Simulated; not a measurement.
Results of a calculation; reference values are marked as such.
Ionisation of neutral uranium, [Rn] 5f3 6d1 7s2, to U+, [Rn] 5f3 7s2, under several functionals. Scalar-relativistic Kohn-Sham, spin-unpolarised, spherical densities, point nucleus; a radial shooting solver on a logarithmic mesh with Libxc functionals.

functional	E(U) (hartree)	Exc (hartree)	IE (eV)	-e(HOMO) (eV)	<r> HOMO (bohr)	IE error (eV)
HCTH/407	-27993.5644	-486.8537	5.459	2.391	3.286	-0.735
SOGGA	-27971.4988	-464.3241	5.344	2.269	3.278	-0.851
LDA (Slater exchange, VWN5 correlation)	-27965.1403	-458.0496	5.575	2.470	3.267	-0.619

NIST Atomic Spectra Database: 6.194 eV (measured). Closest: LDA (Slater exchange, VWN5 correlation). The Delta-SCF values span 0.23 eV, the total energies 28.42 hartree. The highest occupied level is 6d. Spin polarisation and multiplet splitting are left out, so open shells lie too high by an amount that depends on their filling. Spin-orbit splitting is averaged out at the scalar-relativistic level.

Beside tabulated values, note that spin-unpolarised runs miss the spin-polarisation part of the exchange energy of open shells, and scalar-relativistic runs lack spin-orbit coupling.

Cost: 6 timed runs behind this needed 0.21 to 0.22 s of wall time each (median 0.22 s), on one thread (processor not recorded).
